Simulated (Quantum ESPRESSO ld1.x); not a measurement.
Isoelectronic series with 50 electrons, all held in the configuration [Kr] 4d10 5s2 5p2, which need not be the ground one along the series. Method: scalar-relativistic Kohn-Sham, LDA (Slater exchange, Perdew-Wang correlation), spin-polarised, spherical densities, point nucleus; open shells are filled with parallel spins first; computed with ld1.x of Quantum ESPRESSO 7.5. Total energies (hartree) and orbital eigenvalues (Ry) (* marks an orbital that is empty in some or all of the ions):

| ion | E (hartree) | 5p down* | 5p up | 5s down |
|---|---|---|---|---|
| Sn | -6171.8857 | -0.23554 | -0.31145 | -0.74664 |
| I3+ | -7108.4014 | -2.47336 | -2.59500 | -3.37585 |
| Ba6+ | -8120.753 | -5.75312 | -5.90750 | -7.05003 |
| Pr9+ | -9210.012 | -9.91617 | -10.0995 | -11.6307 |
| Sm12+ | -10377.552 | -14.9116 | -15.1222 | -17.0785 |
| Tb15+ | -11624.975 | -20.7167 | -20.9536 | -23.3804 |
| Er18+ | -12954.097 | -27.3205 | -27.5833 | -30.5356 |
| Lu21+ | -14366.956 | -34.7186 | -35.0069 | -38.5504 |
| W24+ | -15865.837 | -42.9103 | -43.2240 | -47.4363 |
| Ir27+ | -17453.296 | -51.8975 | -52.2366 | -57.2087 |
| Hg30+ | -19132.199 | -61.6842 | -62.0487 | -67.8872 |
| Bi33+ | -20905.773 | -72.2754 | -72.6655 | -79.4952 |
| Rn36+ | -22777.661 | -83.6778 | -84.0936 | -92.0599 |
| Ac39+ | -24752.006 | -95.8988 | -96.3406 | -105.614 |
| U42+ | -26833.546 | -108.947 | -109.415 | -120.193 |
| Am45+ | -29027.747 | -122.831 | -123.326 | -135.842 |
| Cf48+ | -31340.974 | -137.562 | -138.084 | -152.611 |
| Md51+ | -33780.723 | -153.150 | -153.699 | -170.559 |

Run times: 18 timed runs behind this took 0.75 to 0.91 s of wall time each (median 0.83 s), on one thread (processor not recorded).
